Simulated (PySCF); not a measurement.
C6H12NO (doublet state).
Z-matrix (Å and degrees, GFN2-xTB geometry), rows numbered from 1:
```
C 
C   1  1.4675
C   2  1.5267  1  112.74
C   2  1.5532  1  103.89  3   117.77
O   4  1.2143  2  120.74  1   -92.79
N   4  1.3542  2  116.92  1    83.69
C   6  1.4430  4  126.16  2     7.32
C   6  1.4481  4  118.45  2   178.65
H   1  1.0737  2  121.36  3   161.38
H   1  1.0723  2  119.10  3   -34.28
H   2  1.0932  1  112.28  3  -124.58
H   3  1.0873  2  109.98  1   -60.63
H   3  1.0875  2  110.31  1   178.94
H   3  1.0862  2  109.83  1    59.57
H   7  1.0956  6  111.43  4    84.94
H   7  1.0863  6  111.62  4   -37.36
H   7  1.0900  6  108.36  4  -156.05
H   8  1.0920  6  110.28  4   123.36
H   8  1.0877  6  108.22  4     3.81
H   8  1.0925  6  110.40  4  -115.98
```

The hyperfine couplings belong to this conformer and change with its torsions.

Identity: `[CH2][C@@H](C)C(=O)N(C)C` [radical].

Computed, not measured: PySCF, UKS B3LYP, pcH-1 on C H N O, non-relativistic, mean-field spin-orbit, GIAO. One conformer (not necessarily the lowest) at the GFN2-xTB geometry, without solvent, vibrations or thermal averaging. The geometry wasn't refined by DFT: couplings that depend on bond lengths, twists or pyramidal angles can differ widely from those at the functional's own minimum. Stability of the SCF solution: not tested.

The Mulliken spin populations are largest on C1 (+1.05) and C2 (-0.08). C1 is the only atom above +0.15. The angles at C1 add up to 358.2°, so it is nearly planar; its axial dipolar tensor and the negative couplings of its protons fit spin in a p orbital normal to that plane.

Problem. McConnell's relation a(H) = Q·ρ ties the coupling of a proton on a planar π carbon to the spin population of that carbon. What Q do the computed values give?

Solution. 
| H | C | ρ(C) | a(H) (G) | a/ρ (G) |
| --- | --- | --- | --- | --- |
| H9 | C1 | +1.050 | -20.81 | -19.8 |
| H10 | C1 | +1.050 | -21.15 | -20.1 |

These protons share one ρ (within 0.01), so their mean ratio, Q = -20.0 G, is no test of linearity. In every row coupling and population have opposite signs.

Couplings in gauss use g_iso = 2.0028.

Time and hardware: the PySCF run behind this (20 atoms in its input) took 1.8 min on one thread of Arm Neoverse V1, with a peak memory of 1.1 GiB. The host was shared, so the time is rough.
